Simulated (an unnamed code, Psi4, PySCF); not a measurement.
Atomisation energy: 7 cases among radicals of boron compounds, in kcal/mol, species as SMILES. Conventions: 6-311+G** with 5d; non-relativistic; UHF or UKS for open shells; atomisation electronic, to ground-state atoms; dispersion terms only where a functional's name holds one; valence correlation only; no spin-orbit coupling; LANL2DZ all-electron up to Ne; 6-31G* and kin with 6d, 5d where marked. Basis-set limits of correlation are two-point, X^-3; Hartree-Fock from the larger set. First-principles rows: single points at B3LYP-D3(BJ) geometries (unnamed code).

Coupled cluster (unnamed code) is a level with limits of its own, used here on species with T1 under 0.025 (0.045 for open shells) and stable references: (a) CCSD(T)/CBS(aug-cc-pVTZ,aug-cc-pVQZ); (b) CCSD(T)/CBS(cc-pVTZ,cc-pVQZ).

```csv
species,atoms,coupled cluster,difference of B3LYP/LANL2DZ (unnamed code),difference of PBE0/6-31G* (unnamed code),difference of wB97X-D/6-311+G** (Psi4),difference of MP2/STO-3G (unnamed code),difference of B3PW91/6-31G* (5d) (PySCF),difference of PBE/def2-TZVPD (unnamed code),difference of wB97M-V/def2-TZVPD (unnamed code)
[CH2]OB(O)O,9,904.6 (b),-70.1,-9.7,-11.1,-115.6,-11.5,22.8,2.7
C[N]B(O)O,10,958.4 (b),-56.9,-4.2,-5.9,-105.4,-6.4,27.3,6.2
CB(C)[O],10,933.8 (a),-21.4,12.2,0.4,40.2,10.2,25.0,6.8
CB(C)[NH],11,984.3 (a),-17.4,8.9,1.2,21.8,6.3,24.7,8.8
[CH2]CB(O)O,11,1074.7 (b),-54.3,-3.7,-7.4,-53.6,-6.9,22.0,3.2
CCB([NH])N,13,1177.9 (b),-31.1,3.6,-0.6,-31.4,-0.2,29.6,10.0
CCB(C)[CH2],15,1388.0 (b),-24.1,16.0,-0.3,92.4,10.5,21.6,7.3
```

```json
[
 {"level": "B3LYP/LANL2DZ (unnamed code)", "cases": "7", "mean signed difference": "-39.33", "mean absolute difference": "39.33", "median absolute difference": "31.10", "largest absolute difference": "70.1"},
 {"level": "PBE0/6-31G* (unnamed code)", "cases": "7", "mean signed difference": "3.30", "mean absolute difference": "8.33", "median absolute difference": "8.90", "largest absolute difference": "16.0"},
 {"level": "wB97X-D/6-311+G** (Psi4)", "cases": "7", "mean signed difference": "-3.39", "mean absolute difference": "3.84", "median absolute difference": "1.20", "largest absolute difference": "11.1"},
 {"level": "MP2/STO-3G (unnamed code)", "cases": "7", "mean signed difference": "-21.66", "mean absolute difference": "65.77", "median absolute difference": "53.60", "largest absolute difference": "115.6"},
 {"level": "B3PW91/6-31G* (5d) (PySCF)", "cases": "7", "mean signed difference": "0.29", "mean absolute difference": "7.43", "median absolute difference": "6.90", "largest absolute difference": "11.5"},
 {"level": "PBE/def2-TZVPD (unnamed code)", "cases": "7", "mean signed difference": "24.71", "mean absolute difference": "24.71", "median absolute difference": "24.70", "largest absolute difference": "29.6"},
 {"level": "wB97M-V/def2-TZVPD (unnamed code)", "cases": "7", "mean signed difference": "6.43", "mean absolute difference": "6.43", "median absolute difference": "6.80", "largest absolute difference": "10.0"}
]
```

B3LYP/LANL2DZ lies above in 0 of 7 cases and within 2 kcal/mol in 0; mean signed difference -39.33 kcal/mol, mean absolute 39.33 kcal/mol (44.02 over the 5 cases of up to 11 atoms, 27.60 over the larger). These figures hold for the species listed.

How the rows were picked: cases drawn at random among the computed members of the class with clean coupled-cluster diagnostics. The batch they came from held 53 cases of this property in the class: 0 with a tabulated value, 44 with clean coupled cluster alone, 9 with neither, which enter no statistics. The levels are drawn from those run on every case listed, the commonest habits more often. No case is left out for the size of its miss. Left out are saddle points of the reference geometry, anions that the best level run finds unbound, excited spin states, species near biochemistry, 298 K rows of species without real B3LYP wavenumbers, cases with under five habitual levels, runs that failed or that the program found above a lower state of the same kind, table entries that another table contradicts, and a share of species set aside by lot.
